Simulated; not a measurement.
`C[Si](C)(C)[GaH2]` + `B1CN1` → `[GaH2][N]1BC1` + trimethylsilane  (cleavage of the Ga–Si bond)

Program: an electronic-structure code. Geometries: PBE0-D4/def2-TZVP. ΔE: electronic, gas phase. CBS: MP2 limit from def2 TZ/QZ plus the TZ coupled-cluster correction, frozen cores. This one scheme is used for every species. Functionals use def2-TZVPP. B3LYP here is the variant with VWN-RPA as its local correlation; programs differ in this. For Ga outer-core shells are correlated without core-valence functions, which leaves a few kJ/mol of doubt a bond. Scalar relativity is left out up to krypton.

`C[Si](C)(C)[GaH2]`:

Z-matrix (Å, degrees):
```
C
Si 1 1.884
H 1 1.093 2 111.4
H 1 1.095 2 110.2 3 119.7
H 1 1.093 2 111.7 3 -120.7
C 2 1.885 1 108.5 3 -61.0
C 2 1.880 1 109.0 3 -179.5
Ga 2 2.423 1 109.6 3 57.9
H 6 1.093 2 111.4 1 60.7
H 6 1.093 2 111.7 1 -178.4
H 6 1.095 2 110.1 1 -58.9
H 7 1.093 2 111.4 1 -60.8
H 7 1.094 2 110.6 1 59.2
H 7 1.093 2 111.3 1 179.2
H 8 1.582 2 121.1 1 -54.0
H 8 1.581 2 123.8 1 126.5
```

`B1CN1`:

```xyz
7

B    -0.785   -0.520    0.160
C     0.567    0.199    0.466
N    -0.152    0.154   -0.812
H    -1.738   -1.171    0.421
H     0.598    1.162    0.976
H     1.506   -0.351    0.517
H     0.004    0.526   -1.729
```

`[GaH2][N]1BC1`:

Cartesian coordinates in Å:
```
Ga 0.487 -1.233 1.266
N 0.088 -0.115 -0.136
B 0.090 0.268 -1.446
C -0.599 1.181 -0.418
H 1.281 -2.523 0.896
H -0.002 -0.790 2.680
H 0.452 -0.054 -2.527
H -0.115 2.075 -0.027
H -1.680 1.188 -0.288
```

`C[SiH](C)C`:

Cartesian coordinates in Å:
```
C 1.770 -0.018 0.181
Si -0.071 0.232 0.421
C -0.949 -1.421 0.496
C -0.772 1.280 -0.964
H 2.298 0.938 0.155
H 2.196 -0.614 0.992
H 1.973 -0.539 -0.759
H -0.290 0.946 1.716
H -0.813 -1.977 -0.436
H -2.023 -1.290 0.654
H -0.563 -2.036 1.312
H -0.281 2.256 -1.008
H -0.632 0.791 -1.932
H -1.843 1.451 -0.827
```

```tsv
level	ΔE (kJ/mol)	difference from CCSD(T)/CBS
PBE-D4	-49.4	17.2
r2SCAN-D4	-64.8	1.8
B3LYP-D4	-63.0	3.6
r2SCANh-D4	-64.5	2.1
PBE-QIDH	-66.7	-0.1
PBE	-52.0	14.6
r2SCAN0	-65.5	1.1
LC-ωPBE	-61.3	5.3
HF/def2-SVP	-84.3	-17.7
HF/def2-TZVPP	-86.4	-19.8
CCSD(T)/CBS	-66.6	0
```

Largest T1 diagnostic among the species: 0.014.

The D4 term adds +4.2 kJ/mol with B3LYP and +2.7 kJ/mol with PBE0; it sums over pairs of atoms, weighted by their polarisabilities, and B3LYP, whose exchange is more repulsive, gets the larger term. From PBE to PBE0 (25 % exact exchange), in def2-TZVPP and without D4, ΔE moves by −3.9 kJ/mol.

CCSD(T)/CBS has its own doubt, a few kJ/mol and more with outer-core shells, so smaller differences from it don't rank the levels.

Wall-clock times of runs on species here (7 to 16 atoms): PBE-D4/def2-TZVPP single point (4 runs), 1 to 4.1 s each on 2 to 4 threads, plus one NVIDIA H100 GPU for one of the runs; r2SCANh-D4/def2-TZVPP single point (4 runs), 1.5 to 8.5 s each on 2 to 4 threads, plus one NVIDIA H100 GPU for one of the runs; r2SCAN-D4/def2-TZVPP single point (4 runs), 1.4 to 8 s each on 2 to 4 threads, plus one NVIDIA H100 GPU for one of the runs; PBE0-D4/def2-TZVP vibrational analysis (3 runs), 29 s to 4.1 min each on 2 to 4 threads. They ran on Arm Neoverse V1 or Intel Xeon Platinum 8581C (where recorded). Some hosts and some GPUs were shared with other jobs. The program was a development build.
